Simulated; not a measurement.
Neutral moscovium, 115 electrons, occupied as [Rn] 5f14 6d10 7s2 7p2 7d1 (a chosen configuration; the ground configuration is not known).

All-electron calculation, Dirac Kohn-Sham, LDA (Slater exchange, VWN5 correlation), spin-unpolarised, spherical densities, finite nucleus; open shells fill j = l - 1/2 first; Fermi nuclear charge, rms radius 6.1 fm (estimated from 0.836 A^(1/3) + 0.57 fm). Program: a radial shooting solver on a logarithmic mesh with Libxc functionals.

Energy parts (hartree):
total: -50955.1015
kinetic: 75079.3175
electron-nucleus: -143282.9654
Hartree: 17966.6549
exchange-correlation: -718.1085

Orbitals (lengths in bohr, moments of r in powers of bohr; <r^-3> diverges for s and p1/2; r(max) is where P^2 peaks):
orbital	occ.	eigenvalue (hartree)	<r^-3>	<1/r>	r(max)	<r>	small-component weight
1s1/2	2	-7561.091	-	199.3	0.004897	0.009327	2.20e-01
2s1/2	2	-1557.135	-	54.00	0.03285	0.03819	5.48e-02
2p1/2	2	-1522.934	-	55.23	0.02089	0.02929	5.58e-02
2p3/2	4	-1058.644	82200	29.68	0.03350	0.04325	4.11e-02
3s1/2	2	-420.0222	-	18.74	0.09511	0.1017	1.93e-02
3p1/2	2	-402.1028	-	18.93	0.08601	0.09360	1.95e-02
3p3/2	4	-289.3274	22640	12.14	0.1103	0.1185	1.51e-02
3d3/2	4	-260.0326	4113	12.04	0.08314	0.1008	1.50e-02
3d5/2	6	-241.4474	2667	11.10	0.08899	0.1074	1.41e-02
4s1/2	2	-121.7341	-	7.929	0.2109	0.2184	7.58e-03
4p1/2	2	-112.6937	-	7.899	0.2047	0.2133	7.54e-03
4p3/2	4	-80.26861	6719	5.592	0.2490	0.2585	5.84e-03
4d3/2	4	-65.93993	1201	5.427	0.2349	0.2495	5.61e-03
4d5/2	6	-60.86573	748.8	5.088	0.2461	0.2612	5.27e-03
4f5/2	6	-42.08718	205.7	4.880	0.2001	0.2401	4.92e-03
4f7/2	8	-40.58046	185.1	4.754	0.2048	0.2456	4.78e-03
5s1/2	2	-32.61691	-	3.671	0.4186	0.4299	2.93e-03
5p1/2	2	-28.47085	-	3.584	0.4207	0.4350	2.83e-03
5p3/2	4	-18.96249	1963	2.687	0.5031	0.5224	2.13e-03
5d3/2	4	-12.86074	320.3	2.489	0.5175	0.5489	1.89e-03
5d5/2	6	-11.54262	195.1	2.347	0.5401	0.5742	1.75e-03
5f5/2	6	-4.27823	41.21	1.997	0.5729	0.6503	1.32e-03
5f7/2	8	-3.98596	36.46	1.945	0.5849	0.6657	1.27e-03
6s1/2	2	-6.48828	-	1.653	0.8203	0.8648	9.11e-04
6p1/2	2	-4.92452	-	1.548	0.8548	0.9141	8.17e-04
6p3/2	4	-2.80374	411.2	1.166	1.044	1.137	5.43e-04
6d3/2	4	-0.97328	45.99	0.9183	1.218	1.422	3.44e-04
6d5/2	6	-0.79158	26.13	0.8501	1.290	1.525	2.99e-04
7s1/2	2	-0.75322	-	0.6295	1.822	2.067	1.62e-04
7p1/2	2	-0.40180	-	0.5207	2.088	2.470	1.09e-04
7p3/2	0	-0.19888	33.18	0.3655	2.813	3.428	5.33e-05
7d3/2	1	-0.02625	0.3664	0.1331	7.831	9.229	4.76e-06
7d5/2	0	-0.02481	0.2123	0.1259	8.261	9.645	4.22e-06

The highest occupied level is 7d3/2 at -0.714 eV. The configuration is held as typed, so some empty levels lie below it. The electron density at the nucleus is 4.587e+07 e/bohr^3. Summed over all electrons, <r^2> = 172.7 bohr^2, which gives a Langevin (diamagnetic) susceptibility term of -137 x 10^-6 cm^3/mol. The density falls to 0.001 e/bohr^3 at r = 4.26 bohr.

Run on one thread of a shared host, so times are rough (AMD EPYC 7R43 64-Core Processor): 0.23 s of CPU time, 0.23 s wall, 16 iterations on 2440 mesh points.
